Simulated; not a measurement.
```yaml
crystal:
  periodic: [false, false, false]
  atoms:
    - {symbol: N, position_ang: [-0.995249, -0.081088, -1.050817]}
    - {symbol: Cd, position_ang: [0.076653, 0.365600, 0.367303]}
    - {symbol: S, position_ang: [-1.483279, -0.936658, -1.074876]}
    - {symbol: H, position_ang: [-1.533279, -0.986658, -1.124876]}
    - {symbol: H, position_ang: [-0.290255, -0.278300, -2.007755]}
    - {symbol: H, position_ang: [1.718093, 0.157612, 2.396142]}
basis:
  gaussian: {orbitals: def2-TZVPP, fitting: {mean_field: def2-universal-jkfit}}
hamiltonian: {xc: {name: B97M-V}}
output: {forces: true}
```

```sh
$ dft run in.yaml --threads 4 --pin off --events-out ev --progress --plain --max-ram 10444MiB
```

Output, abridged:

```
Functional definition: B97M-V
514 factors; integrals over basis functions are off by at most 1.4e0 eV
mean field evaluation 1: about -15266.4596 eV, gradient 1.5e2 eV
mean field evaluation 2: about -15076.8532 eV, gradient 2.8e2 eV
mean field evaluation 4: about -15222.4425 eV, gradient 1.2e2 eV
mean field evaluation 8: about -15299.0110 eV, gradient 2.6e-1 eV
mean field evaluation 16: about -15298.5088 eV, gradient 5.8e0 eV
mean field -15299.37234379 eV, -562.2415633471 hartree, gradient 2.5e-5 eV, S^2 0.000000; 2 other end points of the search recorded, 0 dependent functions left out
reference -15299.37239986 eV, -562.2415654077 hartree; 23, 23 occupied and 148, 148 virtual orbitals, 514 factors
Total energy: -15299.37239986 eV, -562.2415654077 hartree
Atom 0 at    -0.995249    -0.081088    -1.050817 Å, force    80.428796   136.404009    -5.143183 eV/Å
Atom 1 at     0.076653     0.365600     0.367303 Å, force     6.369285     2.748053     7.188748 eV/Å
Atom 2 at    -1.483279    -0.936658    -1.074876 Å, force 15188.360823 15137.795393 15272.162026 eV/Å
Atom 3 at    -1.533279    -0.986658    -1.124876 Å, force -15276.523355 -15282.011048 -15273.079142 eV/Å
Atom 4 at    -0.290255    -0.278300    -2.007755 Å, force     2.586794     4.913727     0.226250 eV/Å
Atom 5 at     1.718093     0.157612     2.396142 Å, force    -1.222343     0.149866    -1.354699 eV/Å
Dipole moment:    -0.246537     0.182361    -0.571379 e Å
```

(1) Something in this input is off. What?

Results:

(1) One atom was put on top of another. Self-consistency was reached. The result belongs to that input, not to the molecule as meant.
